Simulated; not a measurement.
Breaking the Se1–H2 bond in CH4OSe (SMILES CO[SeH]) (multiplicity 1 held, fragments rigid). Energies count from the point at 1.484 Å.
Geometry at that point (charge 0, multiplicity 1):
```xyz
7

Se    -0.41492    -0.17549     0.59532
H     -1.21020    -1.12833    -0.21770
O      1.00207    -0.07275    -0.52900
C      0.82005     0.78151    -1.65533
H      0.54505     1.79564    -1.35453
H      1.78085     0.80237    -2.17191
H      0.05479     0.38992    -2.33273
```

R- and RO- levels are restricted; in cc, def2 and unpolarised 6-31G sets they are followed outwards from rest. Active spaces are followed from a long bond inwards. Curves can end on different states.

Cores are frozen in the correlated methods. Filled d and f shells under p-block atoms count as core.

Run with an electronic-structure code (Gaussian orbitals). Each number belongs to the level named beside it.

R-PBE/cc-pVTZ gives 418.1 kJ/mol for the energy at R = 4.748 Å.

### Question
Predict the shift from PBE, with its sign, for: R-r2SCAN/cc-pVTZ, R-wB97X-V/cc-pVTZ, R-MP2/cc-pVTZ, R-CCSD(T)/cc-pVTZ, SC-NEVPT2 on CASSCF(4,3)/cc-pVTZ, FIC-MRCISD+Q on CASSCF(4,3)/cc-pVTZ.

### Answer
R-r2SCAN/cc-pVTZ 38.9; R-wB97X-V/cc-pVTZ 200.3; R-MP2/cc-pVTZ -41.4; R-CCSD(T)/cc-pVTZ -154.3; SC-NEVPT2 on CASSCF(4,3)/cc-pVTZ -119.7; FIC-MRCISD+Q on CASSCF(4,3)/cc-pVTZ -105.1 kJ/mol. 2 of 6 lie above PBE; the widest gap is to R-wB97X-V/cc-pVTZ. With the bond stretched this far, restricted CCSD(T) breaks down and falls below both multireference levels: its value is a failure of the method, not the bond's true energy.

Doubts at one or more of the structures used: a restricted determinant that unrestricted orbitals would lower (R-PBE/cc-pVTZ, R-r2SCAN/cc-pVTZ, R-wB97X-V/cc-pVTZ, R-MP2/cc-pVTZ, R-CCSD(T)/cc-pVTZ); other coupled-cluster roots lie near (R-CCSD(T)/cc-pVTZ); active orbitals that take no part (SC-NEVPT2 on CASSCF(4,3)/cc-pVTZ, FIC-MRCISD+Q on CASSCF(4,3)/cc-pVTZ).

The program is a code for electronic structure.
